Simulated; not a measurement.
The structure below was handed to an optimiser as a first guess. B2Cl4, start arrangement: two monomers face to face.

```xyz
6

B      0.0000     0.0000    -1.3400
B      0.0000     0.0000     1.3400
Cl     1.8600     0.0000    -1.3400
Cl    -1.8600     0.0000    -1.3400
Cl     0.0000     1.8600     1.3400
Cl     0.0000    -1.8600     1.3400
```
Charge 0, spin multiplicity 1.

Q: What does the optimisation end at, by B3LYP (VWN5)-D3(BJ)/def2-TZVP, restricted?

A: After 9 energy evaluations the energy has fallen by 7.37 eV and the atoms rearrange to a network that is three-dimensional, 5 bonds (2 B with 3 neighbours, 4 Cl with 1 neighbour), SMILES ClB(Cl)B(Cl)Cl. Against the start: Newly counted as bonds: B1–B2 (2.68 → 1.68 Å). The end point (D2d): minimum.

Final geometry:
Bonds (Å): B1–B2 1.679, B1–Cl3 1.750, B1–Cl4 1.750, B2–Cl5 1.750, B2–Cl6 1.750; angles (°): B2–B1–Cl3 120.1, B2–B1–Cl4 120.1, Cl3–B1–Cl4 119.8, B1–B2–Cl5 120.1, B1–B2–Cl6 120.1, Cl5–B2–Cl6 119.8.

Bonds are judged by distance (1.2 times the sum of covalent radii, 1.32 for bridging hydrogen, 1.5 where pieces are held stiffly; atoms across a flat four-ring of two O, N, S or halogen bridges, and doubly bridged s-block atoms, are not joined).
